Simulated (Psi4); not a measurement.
Someone meant to run CCSD/STO-3G in Psi4 1.11 on methyl ethyl ether (C₃H₈O), singlet, at a GFN2-xTB geometry.

The Psi4 input:
```
memory 2 GB

molecule mol {
0 1
O 
C  1 1.410482
C  1 1.401111 2 113.174076
C  2 1.519784 1 108.738565 3 180.000000
H  2 1.102366 1 109.820816 3 -59.160435
H  2 1.102366 5 107.751467 1 -119.593088
H  3 1.088037 1 106.719359 2 180.000000
H  3 1.098049 7 109.441206 1 -120.621890
H  3 1.098049 7 109.441207 8 -118.756219
H  4 1.086275 2 109.821536 5 179.872202
H  4 1.086275 10 108.493111 2 -120.041604
H  4 1.086427 10 109.318417 11 -119.136449
}

set basis sto-3g
set reference rhf
set scf_type ri

energy('ccsd')
print_variables()
```

Output, abridged:

```
Traceback (most recent call last):
  File "psi4", line 375, in <module>
  File "<string>", line 33, in <module>

RuntimeError:
Fatal Error: RI is not a valid choice
The most recent 5 function calls were:

psi::PsiException::PsiException(std::__cxx11::basic_string<char, std::char_traits<char>, std::allocator<char> >, char const*, int)
psi::Data::assign(std::__cxx11::basic_string<char, std::char_traits<char>, std::allocator<char> >)
psi::Options::set_global_str(std::__cxx11::basic_string<char, std::char_traits<char>, std::allocator<char> > const&, std::__cxx11::basic_string<char, std::char_traits<char>, std::allocator<char> > const&)

Printing out the relevant lines from the Psithon --> Python processed input file:
    H  4 1.086427 10 109.318417 11 -119.136449
    ""","mol")
    core.IO.set_default_namespace("mol")
    core.set_global_option("BASIS", "sto-3g")
    core.set_global_option("REFERENCE", "rhf")
--> core.set_global_option("SCF_TYPE", "ri")
    energy('ccsd')
    print_variables()

!----------------------------------------------------------------------------------!
!                                                                                  !
! Fatal Error: RI is not a valid choice                                            !
! The most recent 5 function calls were:                                           !
! psi::PsiException::PsiException(std::__cxx11::basic_string<char,                 !
!     std::char_traits<char>, std::allocator<char> >, char const*, int)            !
! psi::Data::assign(std::__cxx11::basic_string<char, std::char_traits<char>,       !
!     std::allocator<char> >)                                                      !
! psi::Options::set_global_str(std::__cxx11::basic_string<char,                    !
!     std::char_traits<char>, std::allocator<char> > const&,                       !
!     std::__cxx11::basic_string<char, std::char_traits<char>,                     !
!     std::allocator<char> > const&)                                               !
!                                                                                  !
!----------------------------------------------------------------------------------!
```

Problem. Diagnose this run.

Solution. scf_type has a value that isn't offered. The program stops before any SCF cycle: `Fatal Error: RI is not a valid choice`. Mend: df, pk, direct or cd, or the default.
```diff
 set reference rhf
-set scf_type ri
```
The mended run converges to -190.96790 Eh.
